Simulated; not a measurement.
A set of 12 reactions (group exchange), with CCSD(T)/CBS values in kJ/mol:

```tsv
reaction	ΔE
`O[SiH2]/C=C\[SiH](O)O` + `Cc1ccccc1` → `O[SiH2]/C=C\[SiH2]O` + `Cc1ccccc1O`	173.1
`C[SiH](Cl)[SbH2]` + `[AlH2][SiH3]` → `C[SiH](Cl)[SiH2][AlH2]` + `[SbH3]`	3.4
`O=CC([SiH3])[SeH]` + `N=C[SiH3]` → `N=C([SiH3])[SeH]` + `O=CC[SiH3]`	-25.3
`CO[SiH2][SnH3]` + SiH₄ → `[SiH3][SiH2][SnH3]` + CH₃OH	69.9
`CC[Si]O[SiH3]` + `O=CO` → `O[Si]O[SiH3]` + `CCC=O`	-129.4
`C[SiH](O)Cl` + `C=C[SiH](O)Cl` → `C=C[Si@H](O)[Si@@H](O)Cl` + `CCl`	205.3
`[CH3][MgH]` + `C[Si]SC` → `CC[Si]SC` + `[MgH2]`	56.4
`C/C(F)=C(/C)F` + `C=CC(=O)Cl` → `C=C(C)C(=O)Cl` + `C/C(F)=C\F`	14.0
`CC[Te]B(O)O` + `C/C=C/C` → `C/C=C(/C)CC` + `OB(O)[TeH]`	8.5
`CC[Si]O[SiH3]` + `C#C` → `CC[SiH]` + `C#CO[SiH3]`	251.0
H₂Te + `FC#CS` → `SC#C[TeH]` + H–F	-139.4
`C#[C][AlH][NH2]` + `FC=C=S` → `C#[C][AlH][F]` + `NC=C=S`	-137.4
```

Calculated with an electronic-structure code (gas phase, PBE0-D4/def2-TZVP geometries, no zero-point term in ΔE). CCSD(T)/CBS is the MP2 limit (def2-TZVPP, def2-QZVPP) plus CCSD(T) − MP2 in def2-TZVPP, frozen cores. This one scheme is used for every species. Double bonds are as drawn, so ΔE can hold a change between cis and trans. DFT in def2-TZVPP. B3LYP here is the variant with VWN-RPA as its local correlation; programs differ in this. def2 core potentials past Kr. For Mg, Sb, Se, Sn, Te outer-core shells are correlated without core-valence functions, which leaves a few kJ/mol of doubt a bond. Scalar relativity is left out up to krypton. Each species was taken in one conformer, which may not be the lowest. Close contacts that the SMILES don't draw, and that count in the energies: Al···Cl 2.52 Å in `C[SiH](Cl)[SiH2][AlH2]`.

Give the mean, mean absolute and largest difference (level minus CCSD(T)/CBS, kJ/mol) for: r2SCAN-D4, PBE0-D4, B3LYP-D4, ωB97M-V, PBE, r2SCAN, PBE0, B3LYP, HF/def2-TZVPP, CCSD(T)/def2-TZVPP, MP2/def2-QZVPP, SCS-MP2/def2-QZVPP, MP2/CBS(def2), CCSD/CBS(def2). (Best estimate.)

Computed: 
| level | mean | mean absolute | largest |
| --- | --- | --- | --- |
| r2SCAN-D4 | -1.6 | 7.7 | 18.7 |
| PBE0-D4 | -4.5 | 11.2 | -23.5 |
| B3LYP-D4 | -0.5 | 7.2 | 20.3 |
| ωB97M-V | 1.0 | 6.8 | 23.5 |
| PBE | -4.9 | 14.0 | -33.2 |
| r2SCAN | -1.3 | 7.9 | 19.8 |
| PBE0 | -3.7 | 10.8 | -28.9 |
| B3LYP | 0.8 | 8.1 | 28.1 |
| HF/def2-TZVPP | 4.7 | 11.7 | 32.0 |
| CCSD(T)/def2-TZVPP | -0.8 | 3.5 | 7.4 |
| MP2/def2-QZVPP | 0.7 | 5.2 | -14.7 |
| SCS-MP2/def2-QZVPP | 1.2 | 3.7 | 11.5 |
| MP2/CBS(def2) | 1.0 | 6.2 | -17.6 |
| CCSD/CBS(def2) | 1.0 | 2.1 | 4.7 |

The largest T1 diagnostic in the set is 0.016, for `NC=C=S` (customary mark 0.02).

CCSD(T)/CBS is a level of theory with its own doubt, and the functionals carry their triple-zeta basis error, so these figures describe this set and don't rank the functionals.

Wall times of runs on species here (2 to 18 atoms): PBE0-D4/def2-TZVPP single point (47 runs), 0.15 to 51 s each on 2 to 4 threads, plus one NVIDIA H100 GPU for 7 of the runs; B97M-V/def2-TZVPP single point (38 runs), 0.45 to 75 s each on 2 to 4 threads, plus one NVIDIA H100 GPU for 3 of the runs; MP2/def2-QZVPP single point (34 runs), 3.9 to 34 s each on 2 to 4 threads, plus one NVIDIA H100 GPU for 7 of the runs; PBE0-D4/def2-TZVP vibrational analysis (37 runs), 1.2 s to 3.3 min each on 2 to 4 threads, plus one NVIDIA H100 GPU for 2 of the runs. They ran on various AMD EPYC, Arm Neoverse and Intel Xeon processors (where recorded). Some hosts and some GPUs were shared with other jobs. The program was a development build.
